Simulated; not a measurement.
C₄H₈B₂ (`BCBCC#C`). Total charge 0; spin multiplicity 1.

```xyz
14

B    -0.752   -0.701    0.791
C    -0.856    0.969    0.569
B     0.620    1.045    0.328
C     1.144    0.591   -1.154
C     0.609   -0.712   -0.987
C    -0.023   -1.676   -0.540
H    -0.165   -1.071    1.771
H    -1.867   -1.130    0.620
H    -1.547    1.144   -0.254
H    -1.237    1.368    1.508
H     1.450    1.145    1.182
H     0.679    1.134   -1.979
H     2.231    0.604   -1.224
H    -0.285   -2.710   -0.632
```

Problem. List the harmonic frequencies (cm⁻¹, unscaled) at PBE0-D4/def2-TZVP. (An estimate is asked.)

Solution. Computed: 94, 207, 298, 331, 365, 409, 550, 638, 676, 724, 763, 808, 813, 830, 855, 924, 954, 1012, 1027, 1055, 1078, 1095, 1118, 1150, 1246, 1448, 1456, 2050, 2494, 2584, 2633, 3087, 3106, 3154, 3174, 3390.

Problem. Is this a minimum?

Solution. Yes, all 36 modes are real.

Problem. Give the ideal-gas thermochemistry at 298.15 K and 1 bar (rigid rotor, harmonic oscillator; point group C1, symmetry number 1).

Solution. Zero-point energy 284.7 kJ/mol; H(298) − E = 305.1 kJ/mol; entropy 329.3 J/(mol·K), of which translation 163.1, rotation 108.8, vibration 57.3; G(298) − E = 206.9 kJ/mol. Modes under 100 cm⁻¹ are hindered rotations or soft bends, so the harmonic entropy is rough.

Problem. And at 400, 500, 600, 800 and 1000 K?

Solution. 
| T (K) | H − E (kJ/mol) | S (J/mol/K) | G − E (kJ/mol) |
| --- | --- | --- | --- |
| 400 | 318.9 | 369.0 | 171.3 |
| 500 | 335.5 | 405.9 | 132.6 |
| 600 | 354.5 | 440.5 | 90.2 |
| 800 | 397.8 | 502.4 | -4.2 |
| 1000 | 446.2 | 556.5 | -110.2 |

Problem. Rotational constants (cm⁻¹)?

Solution. 0.1655, 0.1573, 0.09234.

Wall-clock times of runs on this molecule (14 atoms): PBE0-D4/def2-TZVP relaxation, 66 s; PBE0-D4/def2-TZVP vibrational analysis, 4.3 min. They ran on 4 threads of Arm Neoverse V1. The hosts were shared, so the times are rough. The program was a development build.
